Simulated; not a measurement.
`C=C[SiH2]I` + H₂ → `[SiH3]I` + `C=C` at 700 K and 1 bar (hydrogenolysis of the Si–C bond).

Computed with an electronic-structure code on PBE0-D4/def2-TZVP structures; ΔE is electronic, products minus reactants. CCSD(T)/CBS adds triple-zeta CCSD(T) − MP2 to the extrapolated MP2 energy (def2 sets, frozen cores). This one scheme is used for every species. def2 core potentials past Kr. For I outer-core shells are correlated without core-valence functions, which leaves a few kJ/mol of doubt a bond. Each species was taken in one conformer, which may not be the lowest.

```
     species  CCSD(T)/CBS energy (Eh)  H − E (kJ/mol)  S (J/(mol·K))
`C=C[SiH2]I`               -665.64962           225.0          439.2
          H₂                 -1.17544            46.8          155.3
   `[SiH3]I`               -588.34840           106.1          328.4
       `C=C`                -78.48111           168.9          268.4
```

H − E and S are ideal-gas, rigid-rotor, harmonic terms from PBE0-D4/def2-TZVP, for one conformer and one mirror image of each species. For small species the MP2-based limit differs from directly extrapolated CCSD(T) by up to some mEh (0.8 for H₂); such offsets cancel only in part. 1 Eh = 2625.50 kJ/mol, R = 8.31446 J/(mol·K).

Problem. By hand: ΔE, ΔH, ΔS and ΔG.

Solution. ΔE = (-588.34840) + (-78.48111) − (-665.64962) − (-1.17544) = -0.00445 Eh = -11.7 kJ/mol. Δ(H − E) = 106.1 + 168.9 − 225.0 − 46.8 = 3.2, so ΔH = -8.5 kJ/mol. ΔS = 328.4 + 268.4 − 439.2 − 155.3 = 2.3 J/(mol·K). ΔG = -8.5 − 700 × (2.3)/1000 = -10.1 kJ/mol.

Problem. By hand: the equilibrium constant, and the temperature at which ΔG would vanish if ΔH and ΔS stayed fixed.

Solution. log₁₀ K = −ΔG/(RT ln 10) = 0.8. ΔH and −TΔS have one sign here, so there is no such temperature. One of them is within its doubt of zero, so this could turn.

The number of gas molecules stays the same, so ΔS is small and ΔH decides. A doubt of 5 kJ/mol in ΔE shifts log₁₀ K by 0.4 here. Other conformers and mirror images would add mixing entropy, several J/(mol·K) or more a flexible species. These are equilibria of isolated gas molecules and say nothing of rates. Largest T1 diagnostic: 0.011 (customary marks: 0.02 for closed shells, 0.045 for open ones).

Wall-clock times of runs on species here (2 to 9 atoms): PBE0-D4/def2-TZVP relaxation (4 runs), 0.15 to 30 s each; PBE0-D4/def2-TZVP vibrational analysis (4 runs), 0.15 s to 1.8 min each. They ran on 2 to 4 threads of AMD EPYC 7R13 or Arm Neoverse V1 (where recorded). Some hosts were shared with other jobs. The program was a development build.
